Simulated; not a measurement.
Th XLI, 50 electrons, occupied as [Ar] 3d10 4s2 4p5 4d10 4f5 (not the ground configuration). Method: Dirac Kohn-Sham, PBE, spin-unpolarised, spherical densities, point nucleus; open shells fill j = l - 1/2 first; computed with a radial shooting solver on a logarithmic mesh with Libxc functionals.

Unscreened Slater integrals over Kohn-Sham orbitals (hartree). Large and small components are both included. Empty in this configuration: 4f7/2.

F0(4f5/2,4f5/2): 2.8633
F2(4f5/2,4f5/2): 1.5247
F4(4f5/2,4f5/2): 0.99724
F0(4f5/2,4d5/2): 2.7101
F2(4f5/2,4d5/2): 1.3437
F4(4f5/2,4d5/2): 0.87020
G1(4f5/2,4d5/2): 1.3581
G3(4f5/2,4d5/2): 0.93937
G5(4f5/2,4d5/2): 0.69087
F0(4f5/2,4d3/2): 2.7470
F2(4f5/2,4d3/2): 1.3697
G1(4f5/2,4d3/2): 1.4236
G3(4f5/2,4d3/2): 0.97735
F0(4f5/2,4p3/2): 2.7007
F2(4f5/2,4p3/2): 1.3491
G2(4f5/2,4p3/2): 1.0439
G4(4f5/2,4p3/2): 0.77015
F0(4f5/2,4f7/2): 2.8471
F2(4f5/2,4f7/2): 1.5185
F4(4f5/2,4f7/2): 0.99375
G2(4f5/2,4f7/2): 1.5030
G4(4f5/2,4f7/2): 0.98406
G6(4f5/2,4f7/2): 0.72108
F0(4d5/2,4d5/2): 2.6246
F2(4d5/2,4d5/2): 1.3370
F4(4d5/2,4d5/2): 0.90881
F0(4d5/2,4d3/2): 2.6563
F2(4d5/2,4d3/2): 1.3494
G2(4d5/2,4d3/2): 1.3393
G4(4d5/2,4d3/2): 0.91070
F0(4d5/2,4p3/2): 2.6147
F2(4d5/2,4p3/2): 1.3371
G1(4d5/2,4p3/2): 1.6540
G3(4d5/2,4p3/2): 1.0605
F0(4d5/2,4f7/2): 2.6968
F2(4d5/2,4f7/2): 1.3443
F4(4d5/2,4f7/2): 0.87293
G1(4d5/2,4f7/2): 1.3729
G3(4d5/2,4f7/2): 0.94919
G5(4d5/2,4f7/2): 0.69804
F0(4d3/2,4d3/2): 2.6897
F2(4d3/2,4d3/2): 1.3648
F0(4d3/2,4p3/2): 2.6455
F2(4d3/2,4p3/2): 1.3467
G1(4d3/2,4p3/2): 1.6411
G3(4d3/2,4p3/2): 1.0560
F0(4d3/2,4f7/2): 2.7330
F2(4d3/2,4f7/2): 1.3695
G3(4d3/2,4f7/2): 0.97642
G5(4d3/2,4f7/2): 0.71572
F0(4p3/2,4p3/2): 2.6123
F2(4p3/2,4p3/2): 1.3568
F0(4p3/2,4f7/2): 2.6878
F2(4p3/2,4f7/2): 1.3502
G2(4p3/2,4f7/2): 1.0545
G4(4p3/2,4f7/2): 0.77732
F0(4f7/2,4f7/2): 2.8313
F2(4f7/2,4f7/2): 1.5128
F4(4f7/2,4f7/2): 0.99068
F6(4f7/2,4f7/2): 0.72599

Cost: the calculation behind this took 0.13 s (wall time) on one thread (processor not recorded).
